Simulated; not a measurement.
Values are calculated unless marked as measured or tabulated.
The gadolinium ion Gd+, configuration [Xe] 4f7 5d1 6s1.

Level of theory: scalar-relativistic Kohn-Sham, HCTH/407, spin-unpolarised, spherical densities, point nucleus (a radial shooting solver on a logarithmic mesh with Libxc functionals).

Energy parts (hartree):
total: -11277.6086
kinetic: 12109.2797
electron-nucleus: -27494.0020
Hartree: 4362.5216
exchange-correlation: -255.4078

Orbitals (lengths in bohr, moments of r in powers of bohr):
orbital  occ.  eigenvalue (hartree)   <1/r>      <r>
1s          2             -1841.076   71.63  0.02191
2s          2             -304.5124   16.62  0.09329
2p          6             -271.1325   15.52  0.08235
3s          2             -67.75133   6.102   0.2443
3p          6             -57.40466   5.738   0.2428
3d         10             -43.75016   5.447   0.2209
4s          2             -13.85603   2.573   0.5524
4p          6             -10.44106   2.366   0.5845
4d         10              -5.71384   2.087   0.6345
4f          7              -0.58738   1.536   0.8535
5s          2              -2.07840  0.9977    1.329
5p          6              -1.24904  0.8426    1.551
5d          1              -0.31152  0.5169    2.535
6s          1              -0.33824  0.3388    3.722

The highest occupied level is 5d at -8.477 eV. For comparison, the ionisation energy in NIST's Atomic Spectra Database is 12.08 eV (semi-empirical). In exact Kohn-Sham theory the highest level is minus the ionisation energy, but local and semilocal functionals leave it too shallow, through self-interaction and a potential that decays too fast; potentials with the right tail come closer. The density falls to 0.001 e/bohr^3 at r = 4.58 bohr. Summed over all electrons, <r^2> = 59.22 bohr^2, which gives a Langevin (diamagnetic) susceptibility term of -46.9 x 10^-6 cm^3/mol.

Beside tabulated values, note that spin-unpolarised runs miss the spin-polarisation part of the exchange energy of open shells.

The run behind this took 0.23 s of wall time on one thread (processor not recorded).
